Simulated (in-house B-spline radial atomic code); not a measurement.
Whole-atom quantities along the 85-electron series, configuration [Xe] 4f14 5d10 5f5 6s2. Breit and QED terms are first order and not part of the total energy; the density at the nucleus is averaged over the nuclear charge. Computed with a B-spline radial code for spherical atoms: Dirac-Hartree-Fock, average of the configuration, finite nuclei.

For ions that NIST doesn't list, the configuration is carried over from the isoelectronic series.

```tsv
ion	Z	E/Z² (Eh)	Σ<r²> (bohr²)	n(0)/Z³ (bohr⁻³)	Lamb diamagnetic shielding (ppm)	repulsion over attraction	Breit energy (eV)	self-energy (eV)	vacuum polarisation (eV)	Dirac less non-relativistic energy (Eh)
Fm15+	100	-3.4798	19.726	10.46	16145.9	0.12497	1353.04	1339.68	-361.05	-3581.59
Md16+	101	-3.5012	18.772	11.042	16449.9	0.1236	1404.56	1403.27	-384.91	-3763.08
No17+	102	-3.5228	17.895	11.665	16760.3	0.12221	1457.75	1469.9	-410.42	-3952.8
Lr18+	103	-3.5445	17.086	12.267	17076.7	0.12082	1512.61	1539.75	-437.44	-4150.59
Rf19+	104	-3.5664	16.336	12.974	17401.1	0.11942	1569.33	1613.14	-466.64	-4357.85
Db20+	105	-3.5885	15.639	13.732	17733	0.11801	1627.91	1690.34	-497.92	-4574.52
Sg21+	106	-3.6108	14.989	14.543	18073	0.11659	1688.43	1771.67	-531.44	-4801.03
Bh22+	107	-3.6333	14.382	15.413	18421.4	0.11517	1750.97	1857.46	-567.4	-5037.84
Hs23+	108	-3.6562	13.813	16.378	18779.4	0.11373	1815.65	1946.91	-606.16	-5285.73
```

**Question.** With what power of Z does the column «Breit energy (eV)» change over this range?

**Answer.** A fit of the logarithm of its size against log Z from Z = 100 to 108 has slope 3.82.

Time and hardware: 18 timed runs behind this took 0.08 to 2.4 s of wall time each (median 0.65 s), on one thread (processor not recorded).
